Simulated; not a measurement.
Hf29+, configuration [Ar] 3d10 4s2 4p5 4d7 5d1 (not the ground configuration).

All-electron calculation, scalar-relativistic Kohn-Sham, SCAN, spin-polarised, spherical densities, finite nucleus; open shells are filled with parallel spins first (spin-orbit coupling, left out, can overturn this in heavy ions); meta-GGA in the generalised Kohn-Sham scheme; Fermi nuclear charge, rms radius 5.347 fm. Program: a radial shooting solver on a logarithmic mesh with Libxc functionals.

Energy parts (eV):
| part | energy |
|---|---|
| total | -398331.47 |
| kinetic | 437502.63 |
| electron-nucleus | -934656.25 |
| Hartree | 106050.85 |
| exchange-correlation | -7228.70 |

Orbitals (lengths in bohr, moments of r in powers of bohr):
| orbital | occ. | eigenvalue (eV) | <r^4> |
|---|---|---|---|
| 1s up | 1 | -66429.08 | 6.630e-07 |
| 1s down | 1 | -66428.00 | 6.630e-07 |
| 2s up | 1 | -12281.40 | 0.0001007 |
| 2s down | 1 | -12278.46 | 0.0001007 |
| 2p up | 3 | -10912.14 | 0.00007825 |
| 2p down | 3 | -10908.91 | 0.00007825 |
| 3s up | 1 | -3632.259 | 0.003618 |
| 3s down | 1 | -3630.075 | 0.003606 |
| 3p up | 3 | -3219.997 | 0.003842 |
| 3p down | 3 | -3217.305 | 0.003824 |
| 3d up | 5 | -2736.014 | 0.002948 |
| 3d down | 5 | -2732.179 | 0.002936 |
| 4s up | 1 | -1488.445 | 0.06277 |
| 4s down | 1 | -1474.610 | 0.06324 |
| 4p up | 3 | -1339.595 | 0.07410 |
| 4p down | 2 | -1326.144 | 0.07467 |
| 4d up | 5 | -1152.659 | 0.08276 |
| 4d down | 2 | -1139.501 | 0.08328 |
| 5d up | 1 | -641.2668 | 0.9264 |

The highest occupied level is 5d up at -641.27 eV. The density falls to 0.001 e/bohr^3 at r = 1.64 bohr.

Empty levels of this run are not shown, since the potential may be unsettled where no density lies.

Time and hardware: the calculation behind this needed 0.26 s of wall time on one thread of Arm Neoverse N1. The host was shared, so the time is rough.
